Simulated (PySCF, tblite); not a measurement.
Isomers of C7H5NOS. All values are computed: GFN2-xTB (tblite) harmonic vibrations without scaling, gas phase. Errors from tens to a few hundred cm⁻¹ against measured bands are possible. One conformer each.

Electronic energies: PBE0/pcSseg-1 single points on the GFN2-xTB geometries (PySCF, gas phase).

```json
{"SMILES": "CC(=S)c1ccc(C#N)o1", "electronic energy, lowest = 0 (kJ/mol)": "102.4"}
{"SMILES": "C=Nc1cc2occc2s1", "electronic energy, lowest = 0 (kJ/mol)": "130.9"}
{"SMILES": "O=Cc1cc2[nH]ccc2s1", "electronic energy, lowest = 0 (kJ/mol)": "0.0"}
```

How do GFN2-xTB zero-point energies change the relative energies?

```
            SMILES  ZPE (kJ/mol)  of it from modes above 1550 cm⁻¹  electronic (kJ/mol)  with ZPE, lowest = 0 (kJ/mol)  lowest mode (cm⁻¹)  rings
O=Cc1cc2[nH]ccc2s1         268.8                             113.5                  0.0                            0.0                  83      2
CC(=S)c1ccc(C#N)o1         265.0                             106.5                102.4                           98.6                  52      1
   C=Nc1cc2occc2s1         266.0                             102.8                130.9                          128.1                  84      2
```

The zero-point energies span 3.8 kJ/mol, from `CC(=S)c1ccc(C#N)o1` to `O=Cc1cc2[nH]ccc2s1`. The order is unchanged.

And how do the electronic energies of GFN2-xTB itself compare?

`O=Cc1cc2[nH]ccc2s1` 0.0; `CC(=S)c1ccc(C#N)o1` 95.7; `C=Nc1cc2occc2s1` 46.0 kJ/mol, lowest = 0. Against the energies above, taken from the same isomer `O=Cc1cc2[nH]ccc2s1`, the largest difference is 84.9 kJ/mol.

What do entropy and thermal enthalpy add at 298.15 K and 1 bar (rigid rotor, harmonic oscillator, one conformer each)?

| SMILES | point group | symmetry number | S (J/(mol K)) | H − H(0) (kJ/mol) | ZPE + H − H(0) − TS (kJ/mol) |
| --- | --- | --- | --- | --- | --- |
| O=Cc1cc2[nH]ccc2s1 | Cs | 1 | 375.6 | 24.15 | 180.9 |
| CC(=S)c1ccc(C#N)o1 | Cs | 1 | 409.7 | 27.58 | 170.4 |
| C=Nc1cc2occc2s1 | C1 | 1 | 376.4 | 24.22 | 178.0 |

Time and hardware: 3 of the runs behind this (PBE0/pcSseg-1 NMR shielding; inputs of 15 atoms) took 36 s to 2 min of wall time each, on one thread (processor not recorded).
